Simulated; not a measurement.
CH₁₀FNSi₃, SMILES C[SiH2][Si@@H](N)[SiH2]F.

Geometry: PBE-D3(BJ)/def2-SVP. The structure was generated by enumeration; whether it is a known compound was not checked. The values are those of a single conformer.

Two levels are set side by side: PBE/def2-SVPD and PBE0/def2-SVPD. Energy differences of separate SCF runs at the same geometry; the states with an electron removed or added have multiplicity 2 and 2. Differences are taken from unrounded values.

| quantity | PBE0 |
|---|---|
| vertical ionisation energy (eV) | 9.34 |
| vertical singlet–triplet gap (eV) | 4.80 |

**Question.** What does PBE give, and how far is it from PBE0? (Estimate from the structure and the level; the computed values follow.)

**Answer.** 
| quantity | PBE | PBE minus PBE0 |
|---|---|---|
| vertical ionisation energy (eV) | 8.99 | -0.35 |
| vertical singlet–triplet gap (eV) | 4.40 | -0.41 |
